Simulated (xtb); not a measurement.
C₃H₉Al, charge +2, singlet, geometry from GFN2-xTB of the parent state (such geometries of metal compounds can be far from the true shape) (a state made from the parent by changing its charge); GFN0-xTB in xtb.

Input for xtb:
```
$ xtb mol.xyz --gfn 0 --chrg 2 --uhf 0 --json

# file mol.xyz
13

Al     0.01377557     0.00536366     0.00111920
C     -1.36712124    -1.42328928    -0.17712821
H     -1.44959113    -1.80169766    -1.20166716
H     -2.36933356    -1.07452599     0.09435791
H     -1.15117922    -2.28740004     0.46050578
C     -0.16027256     1.69622682    -1.04309429
H      0.69676512     1.87264152    -1.70193712
H     -0.23101461     2.58097547    -0.40129179
H     -1.05181885     1.69770984    -1.67955486
C      1.56875030    -0.25747259     1.22286490
H      2.24081454     0.60750024     1.22724421
H      2.17645426    -1.12614197     0.94751257
H      1.26311707    -0.42359105     2.26146089
```

**Question.** Write the output that xtb gives for this input, abridged.

**Answer.** 
```
   ID    Z sym.   atoms
    1   13 Al     1
    2    6 C      2, 6, 10
    3    1 H      3-5, 7-9, 11-13

           -------------------------------------------------
          |                Calculation Setup                |
           -------------------------------------------------

           -------------------------------------------------
          |                 G F N 0 - x T B                 |
           -------------------------------------------------

          ...................................................
          :                      SETUP                      :
          :.................................................:
          :  # basis functions                  40          :
          :  # atomic orbitals                  39          :
          :  # shells                           27          :
          :  # electrons                        22          :
          :  electronic temp.          300.0000000     K    :
          :  accuracy                    1.0000000          :
          :  -> integral cutoff          0.2500000E+02      :
          :  -> integral neglect         0.1000000E-07      :
          ...................................................

         :::::::::::::::::::::::::::::::::::::::::::::::::::::
         ::                     SUMMARY                     ::
         :::::::::::::::::::::::::::::::::::::::::::::::::::::
         :: total energy              -8.895960078458 Eh    ::
         :: gradient norm              0.067903835836 Eh/a0 ::
         :: HOMO-LUMO gap              0.000123519022 eV    ::
         ::.................................................::
         :: H0 energy                -11.928905701146 Eh    ::
         :: repulsion energy           0.184855201144 Eh    ::
         :: electrostat energy         2.849922347136 Eh    ::
         :: -> Gsolv                   0.000000000000 Eh    ::
         ::    -> Gsasa                0.000000000000 Eh    ::
         ::    -> Gshift               0.000000000000 Eh    ::
         :: dispersion energy         -0.001831925592 Eh    ::
         :: short-range corr.          0.000000000000 Eh    ::
         :: add. restraining           0.000000000000 Eh    ::
         :: total charge               2.000000000000 e     ::
         :::::::::::::::::::::::::::::::::::::::::::::::::::::

           -------------------------------------------------
          |                Property Printout                |
[...]
     3   1 H        0.924     0.343     0.594     1.205
     4   1 H        0.924     0.343     0.594     1.205
     5   1 H        0.924     0.340     0.601     1.212
     6   6 C        3.608    -0.500    36.533     8.821
     7   1 H        0.924     0.343     0.594     1.205
     8   1 H        0.924     0.343     0.594     1.205
     9   1 H        0.924     0.340     0.601     1.213
    10   6 C        3.608    -0.500    36.534     8.821
    11   1 H        0.924     0.340     0.601     1.212
    12   1 H        0.924     0.343     0.594     1.205
    13   1 H        0.924     0.343     0.594     1.205

 Mol. C6AA /au·bohr⁶  :       1331.309510
 Mol. C8AA /au·bohr⁸  :      54807.652228
 Mol. α(0) /au        :         60.376818

Wiberg/Mayer (AO) data.
largest (>0.10) Wiberg bond orders for each atom

 ---------------------------------------------------------------------------
     #   Z sym  total        # sym  WBO       # sym  WBO       # sym  WBO
 ---------------------------------------------------------------------------
     1  13 Al   2.425 --     6 C    0.634    10 C    0.634     2 C    0.634
     2   6 C    3.388 --     5 H    0.919     4 H    0.918     3 H    0.918
                             1 Al   0.634
     3   1 H    0.974 --     2 C    0.918
     4   1 H    0.973 --     2 C    0.918
     5   1 H    0.970 --     2 C    0.919
     6   6 C    3.388 --     9 H    0.919     7 H    0.918     8 H    0.918
                             1 Al   0.634
     7   1 H    0.973 --     6 C    0.918
     8   1 H    0.974 --     6 C    0.918
     9   1 H    0.970 --     6 C    0.919
    10   6 C    3.388 --    11 H    0.919    13 H    0.918    12 H    0.918
                             1 Al   0.634
    11   1 H    0.970 --    10 C    0.919
    12   1 H    0.974 --    10 C    0.918
    13   1 H    0.973 --    10 C    0.918
 ---------------------------------------------------------------------------

Topologies differ in total number of bonds
Writing topology from bond orders to xtbtopo.mol

 dipole moment from electron density (au)
     X       Y       Z
   0.0510   0.0162   0.0049  total (Debye):    0.137

           -------------------------------------------------
          | TOTAL ENERGY               -8.895960078458 Eh   |
          | GRADIENT NORM               0.067903835836 Eh/α |
          | HOMO-LUMO GAP               0.000123519022 eV   |
           -------------------------------------------------

normal termination of xtb
```
